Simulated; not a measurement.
Nudged elastic band run: BCl3H4Si

Input:

```yaml
crystal:
  periodic: [false, false, false]
  atoms:
    - { symbol: B, position_ang: [-0.727129, -0.347725, 0.806939] }
    - { symbol: Si, position_ang: [0.290812, 1.23338, 0.065184] }
    - { symbol: Cl, position_ang: [-2.470615, -0.409594, 0.746599] }
    - { symbol: Cl, position_ang: [0.11177, -1.661991, 1.632693] }
    - { symbol: H, position_ang: [0.84, -2.143778, -0.95526] }
    - { symbol: Cl, position_ang: [0.336824, -1.633938, -2.026615] }
    - { symbol: H, position_ang: [-0.344097, 1.745024, -1.184754] }
    - { symbol: H, position_ang: [0.237545, 2.320683, 1.096554] }
    - { symbol: H, position_ang: [1.72489, 0.897939, -0.181338] }
basis:
  gaussian: { orbitals: def2-SVP }
hamiltonian:
  xc: pbe0
  dispersion: d4
neb:
  order_check: false
  images: 5
  f_tol: 0.05
  max_iterations: 60
  final_atoms:
    - { symbol: B, position_ang: [-1.09902618, -1.78004762, 0.43813033] }
    - { symbol: Si, position_ang: [0.87726992, 1.42538773, -0.34829582] }
    - { symbol: Cl, position_ang: [-2.30050839, -0.53630807, 0.20329198] }
    - { symbol: Cl, position_ang: [-0.25488258, -1.89504964, 1.95778718] }
    - { symbol: H, position_ang: [0.93006823, 0.03306808, -0.88771571] }
    - { symbol: Cl, position_ang: [-0.74491066, -2.90122452, -0.84615834] }
    - { symbol: H, position_ang: [-0.15014923, 2.20738257, -1.09822668] }
    - { symbol: H, position_ang: [0.52459867, 1.38397118, 1.10099188] }
    - { symbol: H, position_ang: [2.21754023, 2.06282029, -0.5198028] }
  initial_path:
    images:
      - { positions_ang: [[-0.727129, -0.347725, 0.806939], [0.290812, 1.23338, 0.065184], [-2.470615, -0.409594, 0.746599], [0.11177, -1.661991, 1.632693], [0.84, -2.143778, -0.95526], [0.336824, -1.633938, -2.026615], [-0.344097, 1.745024, -1.184754], [0.237545, 2.320683, 1.096554], [1.72489, 0.897939, -0.181338]] }
      - { positions_ang: [[-0.6469623, -0.52914181, 0.63920688], [0.3531522, 1.20143799, 0.01253092], [-2.38295347, -0.44456913, 0.61040339], [0.17381692, -1.62498244, 1.66656933], [0.62414914, -1.6329627, -0.87230687], [0.18979481, -1.8293011, -1.80857168], [-0.28456396, 1.7750251, -1.18950256], [0.17919596, 2.11289537, 1.12664779], [1.7943707, 0.97159873, -0.1849752]] }
      - { positions_ang: [[-0.56679561, -0.71055861, 0.47147475], [0.41549241, 1.16949599, -0.04012216], [-2.29529194, -0.47954427, 0.47420779], [0.23586384, -1.58797389, 1.70044567], [0.40829827, -1.1221474, -0.78935374], [0.04276563, -2.02466421, -1.59052837], [-0.22503092, 1.80502619, -1.19425111], [0.12084692, 1.90510775, 1.15674158], [1.8638514, 1.04525845, -0.1886124]] }
      - { positions_ang: [[-0.48662891, -0.89197542, 0.30374263], [0.47783261, 1.13755398, -0.09277525], [-2.20763041, -0.5145194, 0.33801218], [0.29791076, -1.55096533, 1.734322], [0.19244741, -0.61133211, -0.70640061], [-0.10426356, -2.22002731, -1.37248505], [-0.16549789, 1.83502729, -1.19899967], [0.06249789, 1.69732012, 1.18683537], [1.9333321, 1.11891818, -0.19224961]] }
      - { positions_ang: [[-0.69076133, -1.18799949, 0.34853853], [0.61097838, 1.23349856, -0.17794877], [-2.23858974, -0.52178229, 0.29310545], [0.11364631, -1.6656601, 1.8088104], [0.43832102, -0.39653204, -0.76683898], [-0.31781259, -2.44709305, -1.19704281], [-0.16038167, 1.95914571, -1.16540867], [0.21653148, 1.59287047, 1.15822087], [2.02806814, 1.43355222, -0.30143401]] }
      - { positions_ang: [[-0.89489376, -1.48402356, 0.39333443], [0.74412415, 1.32944315, -0.2631223], [-2.26954906, -0.52904518, 0.24819871], [-0.07061813, -1.78035487, 1.88329879], [0.68419462, -0.18173198, -0.82727735], [-0.53136163, -2.67415878, -1.02160058], [-0.15526545, 2.08326414, -1.13181768], [0.37056507, 1.48842083, 1.12960638], [2.12280419, 1.74818626, -0.4106184]] }
      - { positions_ang: [[-1.09902618, -1.78004762, 0.43813033], [0.87726992, 1.42538773, -0.34829582], [-2.30050839, -0.53630807, 0.20329198], [-0.25488258, -1.89504964, 1.95778718], [0.93006823, 0.03306808, -0.88771571], [-0.74491066, -2.90122452, -0.84615834], [-0.15014923, 2.20738257, -1.09822668], [0.52459867, 1.38397118, 1.10099188], [2.21754023, 2.06282029, -0.5198028]] }
```

Launched with:

```bash
$ dft run input.yaml --threads 2 --pin off --max-ram 3072MiB --backend cpu --events-out ev --progress --plain --runs-dir out
```

Output, in part (warnings, iteration lines, the closing report on the highest movable image, with atoms numbered from 0):

```
NEB end point (image 0): max|allowed force component| = 4.559e-3 eV/Å (the criterion of neb.relax_end_points is 1.000e-2)
NEB end point (image 6): max|allowed force component| = 2.487e-2 eV/Å (the criterion of neb.relax_end_points is 1.000e-2)
NEB iter   1: max|band force component| = 1.353e1 eV/Å  barrier→ = 1.7748 eV  barrier← = 2.7189 eV  Δτ_max = 0.2000 Å  (171 SCF iters)
NEB iter   2: max|band force component| = 3.812e0 eV/Å  barrier→ = 0.6506 eV  barrier← = 1.5947 eV  Δτ_max = 0.2000 Å  (163 SCF iters)
NEB iter   3: max|band force component| = 6.747e0 eV/Å  barrier→ = 0.5218 eV  barrier← = 1.4659 eV  Δτ_max = 0.1001 Å  (159 SCF iters)
NEB iter   4: max|band force component| = 1.882e0 eV/Å  barrier→ = 0.4994 eV  barrier← = 1.4435 eV  Δτ_max = 0.1197 Å  (145 SCF iters)
NEB iter   5: max|band force component| = 7.313e-1 eV/Å  barrier→ = 0.6204 eV  barrier← = 1.5645 eV  Δτ_max = 0.1878 Å  (144 SCF iters)
NEB iter   6: max|band force component| = 2.328e0 eV/Å  barrier→ = 0.6289 eV  barrier← = 1.5730 eV  Δτ_max = 0.1006 Å  (152 SCF iters)
NEB iter   7: max|band force component| = 8.111e-1 eV/Å  barrier→ = 0.6943 eV  barrier← = 1.6384 eV  CI = image 3  Δτ_max = 0.2000 Å  (142 SCF iters)
NEB iter   8: max|band force component| = 9.928e-1 eV/Å  barrier→ = 0.9889 eV  barrier← = 1.9330 eV  CI = image 3  Δτ_max = 0.0970 Å  (147 SCF iters)
NEB iter   9: max|band force component| = 7.997e-1 eV/Å  barrier→ = 0.9181 eV  barrier← = 1.8621 eV  CI = image 3  Δτ_max = 0.0976 Å  (145 SCF iters)
NEB iter  10: max|band force component| = 5.153e-1 eV/Å  barrier→ = 0.8805 eV  barrier← = 1.8245 eV  CI = image 3  Δτ_max = 0.0893 Å  (142 SCF iters)
NEB iter  11: max|band force component| = 2.323e-1 eV/Å  barrier→ = 0.8775 eV  barrier← = 1.8216 eV  CI = image 3  Δτ_max = 0.0953 Å  (143 SCF iters)
NEB iter  12: max|band force component| = 1.724e0 eV/Å  barrier→ = 0.8743 eV  barrier← = 1.8184 eV  CI = image 3  Δτ_max = 0.0482 Å  (135 SCF iters)
NEB iter  13: max|band force component| = 8.282e-1 eV/Å  barrier→ = 0.8704 eV  barrier← = 1.8144 eV  CI = image 3  Δτ_max = 0.0964 Å  (139 SCF iters)
NEB iter  14: max|band force component| = 6.023e-1 eV/Å  barrier→ = 0.8697 eV  barrier← = 1.8138 eV  CI = image 3  Δτ_max = 0.0979 Å  (140 SCF iters)
NEB iter  15: max|band force component| = 5.677e-1 eV/Å  barrier→ = 0.8688 eV  barrier← = 1.8129 eV  CI = image 3  Δτ_max = 0.0493 Å  (127 SCF iters)
NEB iter  16: max|band force component| = 3.985e-1 eV/Å  barrier→ = 0.8686 eV  barrier← = 1.8127 eV  CI = image 3  Δτ_max = 0.0482 Å  (138 SCF iters)
NEB iter  17: max|band force component| = 4.993e-1 eV/Å  barrier→ = 0.8685 eV  barrier← = 1.8126 eV  CI = image 3  Δτ_max = 0.0243 Å  (129 SCF iters)
NEB iter  18: max|band force component| = 9.541e-2 eV/Å  barrier→ = 0.8685 eV  barrier← = 1.8126 eV  CI = image 3  Δτ_max = 0.0477 Å  (116 SCF iters)
NEB iter  19: max|band force component| = 8.944e-1 eV/Å  barrier→ = 0.8685 eV  barrier← = 1.8126 eV  CI = image 3  Δτ_max = 0.0238 Å  (118 SCF iters)
NEB iter  20: max|band force component| = 3.249e-1 eV/Å  barrier→ = 0.8685 eV  barrier← = 1.8126 eV  CI = image 3  Δτ_max = 0.0477 Å  (114 SCF iters)
NEB iter  21: max|band force component| = 2.292e-1 eV/Å  barrier→ = 0.8685 eV  barrier← = 1.8126 eV  CI = image 3  Δτ_max = 0.0454 Å  (109 SCF iters)
NEB iter  22: max|band force component| = 1.524e0 eV/Å  barrier→ = 0.8685 eV  barrier← = 1.8126 eV  CI = image 3  Δτ_max = 0.0231 Å  (102 SCF iters)
NEB iter  23: max|band force component| = 7.969e-1 eV/Å  barrier→ = 0.8685 eV  barrier← = 1.8126 eV  CI = image 3  Δτ_max = 0.0462 Å  (113 SCF iters)
NEB iter  24: max|band force component| = 3.494e-1 eV/Å  barrier→ = 0.8685 eV  barrier← = 1.8126 eV  CI = image 3  Δτ_max = 0.0458 Å  (118 SCF iters)
NEB iter  25: max|band force component| = 3.502e-1 eV/Å  barrier→ = 0.8685 eV  barrier← = 1.8126 eV  CI = image 3  Δτ_max = 0.0227 Å  (108 SCF iters)
NEB iter  26: max|band force component| = 1.577e-1 eV/Å  barrier→ = 0.8685 eV  barrier← = 1.8126 eV  CI = image 3  Δτ_max = 0.0452 Å  (106 SCF iters)
NEB iter  27: max|band force component| = 5.142e-1 eV/Å  barrier→ = 0.8685 eV  barrier← = 1.8126 eV  CI = image 3  Δτ_max = 0.0223 Å  (108 SCF iters)
NEB iter  28: max|band force component| = 3.246e-1 eV/Å  barrier→ = 0.8685 eV  barrier← = 1.8126 eV  CI = image 3  Δτ_max = 0.0112 Å  (107 SCF iters)
NEB iter  29: max|band force component| = 2.528e-1 eV/Å  barrier→ = 0.8685 eV  barrier← = 1.8126 eV  CI = image 3  Δτ_max = 0.0224 Å  (106 SCF iters)
NEB iter  30: max|band force component| = 9.125e-1 eV/Å  barrier→ = 0.8685 eV  barrier← = 1.8126 eV  CI = image 3  Δτ_max = 0.0113 Å  (105 SCF iters)
NEB iter  31: max|band force component| = 5.317e-1 eV/Å  barrier→ = 0.8685 eV  barrier← = 1.8126 eV  CI = image 3  Δτ_max = 0.0225 Å  (101 SCF iters)
NEB iter  32: max|band force component| = 3.433e-1 eV/Å  barrier→ = 0.8685 eV  barrier← = 1.8126 eV  CI = image 3  Δτ_max = 0.0221 Å  (104 SCF iters)
NEB iter  33: max|band force component| = 2.588e-1 eV/Å  barrier→ = 0.8685 eV  barrier← = 1.8126 eV  CI = image 3  Δτ_max = 0.0208 Å  (104 SCF iters)
NEB iter  34: max|band force component| = 1.661e-1 eV/Å  barrier→ = 0.8685 eV  barrier← = 1.8126 eV  CI = image 3  Δτ_max = 0.0103 Å  (104 SCF iters)
NEB iter  35: max|band force component| = 6.950e-2 eV/Å  barrier→ = 0.8685 eV  barrier← = 1.8126 eV  CI = image 3  Δτ_max = 0.0207 Å  (99 SCF iters)
NEB iter  36: max|band force component| = 3.099e-1 eV/Å  barrier→ = 0.8685 eV  barrier← = 1.8126 eV  CI = image 3  Δτ_max = 0.0104 Å  (105 SCF iters)
NEB iter  37: max|band force component| = 4.569e-2 eV/Å  barrier→ = 0.8685 eV  barrier← = 1.8126 eV  CI = image 3  Δτ_max = 0.0000 Å  (221 SCF iters)
Total energy: -46156.93420633 eV, -1696.2360457890 hartree
Atom 0 at    -0.500185    -0.787695     0.383207 Å, force    -0.000121     0.000013    -0.000028 eV/Å
Atom 1 at     0.438819     1.078955    -0.056042 Å, force     0.000024    -0.000032     0.000004 eV/Å
Atom 2 at    -2.255748    -0.566496     0.399758 Å, force     0.000058    -0.000007    -0.000014 eV/Å
Atom 3 at     0.323230    -1.544679     1.754400 Å, force     0.000054    -0.000011     0.000021 eV/Å
Atom 4 at     0.211178    -0.660161    -0.879252 Å, force    -0.000006    -0.000038    -0.000028 eV/Å
Atom 5 at    -0.043354    -2.050013    -1.398115 Å, force     0.000002     0.000033     0.000032 eV/Å
Atom 6 at    -0.135517     1.771821    -1.244807 Å, force    -0.000008     0.000024    -0.000023 eV/Å
Atom 7 at     0.038223     1.767893     1.203585 Å, force    -0.000016     0.000020     0.000029 eV/Å
Atom 8 at     1.923353     0.990375    -0.162733 Å, force     0.000013    -0.000003     0.000006 eV/Å
Dipole moment:     0.177861     0.339074    -0.093714 e Å
```

The forces met the threshold. Neighbouring images differ by up to 1.5 eV, so the band resolves the path poorly. A vibrational analysis at the climbing image gives one clearly imaginary mode, 680i cm⁻¹: a first-order saddle point. The orbitals stay closed-shell, which can raise the energy where a bond breaks towards radicals; this wasn't checked here.

Final band (atoms are numbered from 1 in the order of the input):

| image | path coordinate (Å) | energy (kJ/mol) | B1–Si2 (Å) | H5–Cl6 (Å) | B1–Cl6 (Å) |
| --- | --- | --- | --- | --- | --- |
| 0 | 0.00 | 0.0 | 2.02 | 1.29 | 3.29 |
| 1 | 1.01 | 3.0 | 2.02 | 1.29 | 3.18 |
| 2 | 2.03 | 20.5 | 2.03 | 1.29 | 3.06 |
| 3 | 3.04 | 83.8 | 2.14 | 1.51 | 2.23 |
| 4 | 4.10 | -56.4 | 2.85 | 2.34 | 1.78 |
| 5 | 5.16 | -88.3 | 3.60 | 2.93 | 1.74 |
| 6 | 6.22 | -91.1 | 3.85 | 3.38 | 1.74 |

Time of the run: 7 min on 2 threads of Arm Neoverse V2 (shared host), peak memory 0.26 GiB.
